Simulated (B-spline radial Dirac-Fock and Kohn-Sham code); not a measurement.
Elastic scattering of 4.46 keV positrons by the free bohrium atom

Level of theory: relativistic (Dirac) partial waves in the static field of the Dirac-Fock atom, without polarisation or absorption potentials; a radial atomic solver.

```tsv
θ (°)	dσ/dΩ (a₀²/sr)
0	313
10	7.37
20	1.05
30	0.347
40	0.153
50	0.0806
60	0.0475
70	0.0306
80	0.0211
90	0.0155
100	0.0119
110	0.00955
120	0.00796
130	0.00686
140	0.00609
150	0.00557
160	0.00522
170	0.00503
180	0.00497
```

The total elastic cross section is 5.68 a₀², the first transport cross section 0.271 a₀² and the second, weighted with (3/2) sin²θ, 0.542 a₀². The mean deflection is ⟨1 − cos θ⟩ = 0.0477, and 0.96 % of the collisions scatter beyond 90°.

Values without a named source are computed, but for edge energies of neutral atoms, which are taken from tables.
